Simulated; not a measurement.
Values are calculated unless marked as measured or tabulated.
Neutral seaborgium, 106 electrons, occupied as [Rn] 5f14 6d4 7s2 (the NIST ground configuration). Code: a radial shooting solver on a logarithmic mesh with Libxc functionals. Model: scalar-relativistic Kohn-Sham, MS2 meta-GGA, spin-polarised, spherical densities, finite nucleus; open shells are filled with parallel spins first (spin-orbit coupling, left out, can overturn this in heavy ions); meta-GGA in the generalised Kohn-Sham scheme; Fermi nuclear charge, rms radius 5.97 fm (estimated from 0.836 A^(1/3) + 0.57 fm).

X-ray form factor f0, the Fourier transform of the density (f0(0) = 106):

sin(theta)/lambda (1/angstrom),f0 (electrons)
0.05,104.502
0.1,100.699
0.15,95.865
0.2,90.826
0.25,85.890
0.3,81.145
0.4,72.395
0.5,64.834
0.6,58.485
0.8,48.750
1,41.765
1.25,35.367
1.5,30.386
2,22.535

The run behind this needed 0.41 s of wall time on one thread (processor not recorded).
